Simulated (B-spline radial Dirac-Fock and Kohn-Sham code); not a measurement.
Kohn-Sham estimates against Dirac-Fock for the levels of U⁶⁰⁺

System: U⁶⁰⁺ in the configuration [Ar] 3d10 4s2 4p2.

The density-functional columns are spherical, spin-unpolarised Dirac-Kohn-Sham results without Breit or QED terms: −ε is minus the orbital energy of the initial state and ΔSCF the difference of two total energies. The reference in the last column comes from Dirac-Fock (average of configuration) total-energy differences with a finite nucleus, the Breit interaction including its frequency dependence, and self-energy and vacuum-polarisation corrections. All numbers are from a radial finite-basis atomic code, in eV; a selection of levels is shown. The Kohn-Sham columns are given as differences from the reference. For the 1s level of heavy atoms much of the gap between ΔSCF and the reference is the Breit and QED part, -736.3 eV here; for other levels the error of the functional can be larger.

```csv
level,LDA −ε − DF,LDA ΔSCF − DF,Dirac-Fock
1s,-80.1,+733.3,119274.4
2s,-218.0,-29.3,25381.3
2p1/2,-142.0,+94.0,24579.6
2p3/2,-182.5,+9.1,20781.8
3s,-135.5,-57.4,8980.4
3p1/2,-106.2,-23.0,8627.0
3p3/2,-106.0,-31.6,7705.1
3d3/2,-78.5,+7.6,7172.8
3d5/2,-81.9,+1.4,6985.7
4s,-26.7,+13.4,4365.5
4p,-28.7,+10.0,4010.1
```

Values without a named source are computed, but for edge energies of neutral atoms, which are taken from tables.
